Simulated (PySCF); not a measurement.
Molecule: SMILES C1(Cl)=NC=CC=N1, C4H3ClN2.

Atom-mapped SMILES (the numbers label the heavy atoms): `[Cl:1][c:2]1[n:3][cH:4][cH:5][cH:6][n:7]1`. Each H is labelled by its parent atom.

Spin–spin couplings on one PBE0-D3(BJ)/def2-SVP geometry, PySCF, gas phase, non-relativistic, equivalent pairs averaged (spin–dipole term only in couplings to heteroatoms); isotopes $^{13}$C, $^{1}$H, $^{15}$N; functional B3LYP.

Q: How do the couplings (Hz) change with the basis set? Times are CPU seconds on 1 thread of an Arm Neoverse V1, shared host. Far from the basis limit: pcJ-0, 6-31G*, def2-TZVP, cc-pVTZ.

A: 
| basis set | functions | $^{1}J$(C4,H(C4)) | $^{1}J$(C5,H(C5)) | $^{1}J$(C4,C5) | $^{1}J$(C2,N3) | $^{1}J$(N3,C4) | $^{2}J$(N3,H(C4)) | $^{2}J$(C5,H(C4)) | core-s |
| --- | --- | --- | --- | --- | --- | --- | --- | --- | --- |
| pcJ-0 | 104 | 172.7 | 163.1 | 42.4 | 11.8 | 8.5 | -11.7 | 5.4 | 11 |
| 6-31G* | 108 | 182.8 | 166.6 | 73.5 | -9.7 | -8.1 | -10.5 | 5.4 | 13 |
| pcJ-1 | 223 | 191.6 | 177.9 | 58.1 | -0.3 | 1.0 | -13.6 | 8.6 | 30 |
| def2-TZVP | 241 | 181.9 | 168.6 | 57.2 | 0.7 | 2.3 | -13.9 | 8.6 | 42 |
| cc-pVTZ | 256 | 172.6 | 159.4 | 59.0 | -5.7 | 0.4 | -13.3 | 7.7 | 46 |

The Fermi-contact term samples the wavefunction at the nucleus, which is why sets with added tight s functions (names with J) are made for couplings.
